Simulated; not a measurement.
Geometry (Å), basis def2-TZVP:
```xyz
3

B      0.13605    -0.02802    -0.06359
O      1.10646    -0.29207    -0.69408
Cl    -1.22637     0.34276     0.82160
```

Output of a run of the program:

```
Functional definition: B3LYP
integrals: 0.02 GiB planned
583 factors; their error is unknown
mean field: 0.30 GiB planned
mean field evaluation 1: about -15218.5473 eV, gradient 7.0e1 eV
mean field evaluation 2: about -15022.9588 eV, gradient 1.6e2 eV
mean field evaluation 4: about -15235.6584 eV, gradient 1.9e1 eV
mean field evaluation 8: about -15237.3385 eV, gradient 2.0e-1 eV
mean field evaluation 16: about -15237.3742 eV, gradient 6.2e-4 eV
mean field evaluation 32: about -15237.3742 eV, gradient 1.9e-5 eV
mean field -15237.37416025 eV, -559.9631721260 hartree, gradient 6.1e-6 eV, S^2 0.766068; 1 other end points of the search recorded, 0 dependent functions left out
the calculation of the forces begins
reference -15237.37433629 eV, -559.9631785955 hartree; 15, 14 occupied and 84, 85 virtual orbitals, 583 factors
relax step   1: F+E_penalty+E_count = -15237.45774333 eV  Δ(F+E_penalty+E_count) = +0.000e0 eV  max|allowed force component| = 5.276e0 eV/Å  Δτ_max = 0.0000 Å  (175 SCF iters, accepted)
these checks for a lower state are left out or cut short: starts, cluster_reference, orbital_swaps, neighbouring_geometries, increment
integrals: 0.02 GiB planned
583 factors; their error is unknown
mean field: 0.30 GiB planned
mean field -15237.58830260 eV, -559.9710417123 hartree, gradient 4.5e-6 eV, S^2 0.764407; 0 other end points of the search recorded, 0 dependent functions left out
the calculation of the forces begins
reference -15237.58847984 eV, -559.9710482257 hartree; 15, 14 occupied and 84, 85 virtual orbitals, 583 factors
relax step   2: F+E_penalty+E_count = -15237.67141433 eV  Δ(F+E_penalty+E_count) = -2.137e-1 eV  max|allowed force component| = 2.350e0 eV/Å  Δτ_max = 0.0331 Å  (98 SCF iters, accepted)
these checks for a lower state are left out or cut short: starts, cluster_reference, orbital_swaps, neighbouring_geometries, increment
integrals: 0.02 GiB planned
583 factors; their error is unknown
mean field: 0.30 GiB planned
mean field -15237.64410381 eV, -559.9730923688 hartree, gradient 2.7e-6 eV, S^2 0.761707; 0 other end points of the search recorded, 0 dependent functions left out
the calculation of the forces begins
reference -15237.64428041 eV, -559.9730988589 hartree; 15, 14 occupied and 84, 85 virtual orbitals, 583 factors
relax step   3: F+E_penalty+E_count = -15237.72716633 eV  Δ(F+E_penalty+E_count) = -5.575e-2 eV  max|allowed force component| = 4.477e-1 eV/Å  Δτ_max = 0.0212 Å  (93 SCF iters, accepted)
these checks for a lower state are left out or cut short: starts, cluster_reference, orbital_swaps, neighbouring_geometries, increment
integrals: 0.02 GiB planned
583 factors; their error is unknown
mean field: 0.30 GiB planned
mean field evaluation 64: about -15237.6462 eV, gradient 9.3e-2 eV
mean field -15237.64619790 eV, -559.9731693252 hartree, gradient 4.2e-6 eV, S^2 0.761026; 0 other end points of the search recorded, 0 dependent functions left out
the calculation of the forces begins
reference -15237.64637420 eV, -559.9731758043 hartree; 15, 14 occupied and 84, 85 virtual orbitals, 583 factors
relax step   4: F+E_penalty+E_count = -15237.72927955 eV  Δ(F+E_penalty+E_count) = -2.113e-3 eV  max|allowed force component| = 2.584e-2 eV/Å  Δτ_max = 0.0055 Å  (111 SCF iters, accepted)
these checks for a lower state are left out or cut short: starts, cluster_reference, orbital_swaps, neighbouring_geometries, increment
integrals: 0.02 GiB planned
583 factors; their error is unknown
mean field: 0.30 GiB planned
mean field -15237.64622331 eV, -559.9731702592 hartree, gradient 3.1e-6 eV, S^2 0.761055; 0 other end points of the search recorded, 0 dependent functions left out
the calculation of the forces begins
reference -15237.64639966 eV, -559.9731767398 hartree; 15, 14 occupied and 84, 85 virtual orbitals, 583 factors
relax step   5: F+E_penalty+E_count = -15237.72929357 eV  Δ(F+E_penalty+E_count) = -1.402e-5 eV  max|allowed force component| = 1.379e-3 eV/Å  Δτ_max = 0.0006 Å  (84 SCF iters, accepted)
integrals: 0.02 GiB planned
583 factors; their error is unknown
mean field: 0.30 GiB planned
mean field evaluation 96: about -15237.6117 eV, gradient 2.4e-1 eV
mean field -15237.64622331 eV, -559.9731702592 hartree, gradient 3.1e-6 eV, S^2 0.761055; 2 other end points of the search recorded, 0 dependent functions left out
the calculation of the forces begins
reference -15237.64639966 eV, -559.9731767398 hartree; 15, 14 occupied and 84, 85 virtual orbitals, 583 factors
Total energy: -15237.72946992 eV, -559.9762295156 hartree
Atom 0 at     0.097239    -0.017451    -0.038370 Å, force    -0.000342     0.000130     0.000218 eV/Å
Atom 1 at     1.146582    -0.302995    -0.720149 Å, force    -0.001037     0.000262     0.000676 eV/Å
Atom 2 at    -1.227683     0.343110     0.822456 Å, force     0.001379    -0.000391    -0.000894 eV/Å
Dipole moment:    -0.085559     0.023275     0.055590 e Å
```

Write an input that produces this run.

One answer among several that fit: 
Input:
```yaml
crystal:
  periodic: [false, false, false]
  atoms:
    - {symbol: B, position_ang: [0.13605242, -0.02802218, -0.06358597]}
    - {symbol: O, position_ang: [1.10645513, -0.29207104, -0.69407813]}
    - {symbol: Cl, position_ang: [-1.22636878, 0.34275633, 0.82160146]}
basis:
  gaussian:
    orbitals: def2-TZVP
hamiltonian:
  xc: b3lyp
  dispersion: d3bj
total_charge: 1
magnetization: {spin_polarized: true, initial_magnetization: 1}
relax: {f_tol: 0.002, max_steps: 150}
```
